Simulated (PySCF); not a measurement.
Screening by computed properties: pick the candidate that meets the target.

Each SMILES stands for a single optimised conformer of the isolated species, non-relativistic unless stated; the electronic structure was computed with PySCF and density fitting.

The conformers computed, where there is a choice (atom-mapped SMILES and torsion angles):
- `[CH3:1][C:2](=[O:3])[C@@H:4]1[CH2:5][C@@:6]1([SiH3:7])[S@:8]([CH3:9])=[O:10]`: C1–C2–C4–C5 -128°, C5–C6–S8–C9 146°
- `[CH3:1][CH2:2][O:3][CH2:4][C:5]([F:6])([F:7])[O:8][CH3:9]`: C1–C2–O3–C4 -166°, C2–O3–C4–C5 -68°, O3–C4–C5–F6 79°, C4–C5–O8–C9 180°
- `[CH3:1][Si:2]([CH3:3])([CH3:4])[C:5]([F:6])([F:7])[F:8]`: C1–Si2–C5–F6 -60°
- `[CH2:1]1[CH2:2][CH:3]1[O:4][CH:5]1[CH2:6][SiH2:7][CH2:8]1`: C2–C3–O4–C5 -92°, C3–O4–C5–C6 -168°

The conformers of `C=C[SiH]1CCOCC1`, `C=C(OCC)[SiH2]OC(C)=S` and `CS/C=C(\C)C[SiH2]C(=O)O` aren't listed.

Problem. Wanted: HOMO–LUMO gap between 5 eV and 6 eV (PBE0/pcSseg-1) and HOMO energy above -6.5 eV (PBE0/pcSseg-1), at GFN2-xTB geometries. Which candidate meets both?
A. `C=C(OCC)[SiH2]OC(C)=S`
B. `C=C[SiH]1CCOCC1`
C. `CCOCC(F)(F)OC`
D. `C(=C(\C[SiH2]C(O)=O)C)/SC`
E. `C1CC1OC1C[SiH2]C1`
F. `C[Si](C)(C)C(F)(F)F`
G. `CC([C@H]1[C@](C1)([SiH3])[S@@](=O)C)=O`

Solution. D. Computed values:
```csv
species,HOMO–LUMO gap,HOMO energy
C=C(OCC)[SiH2]OC(C)=S,4.87 eV,-6.14 eV
C(=C(\C[SiH2]C(O)=O)C)/SC,5.13 eV,-5.65 eV
CC([C@H]1[C@](C1)([SiH3])[S@@](=O)C)=O,5.69 eV,-6.80 eV
C=C[SiH]1CCOCC1,6.73 eV,-7.23 eV
C1CC1OC1C[SiH2]C1,7.44 eV,-6.95 eV
CCOCC(F)(F)OC,9.28 eV,-7.65 eV
C[Si](C)(C)C(F)(F)F,9.73 eV,-8.77 eV
```

Time and hardware: 7 timed runs behind this (PBE0/pcSseg-1 NMR shielding; inputs of 17 to 22 atoms) took 31 s to 2.1 min of wall time each (median 62 s), on one thread of Arm Neoverse N1 or Intel Xeon Platinum 8488C (where recorded). Some hosts were shared with other jobs.
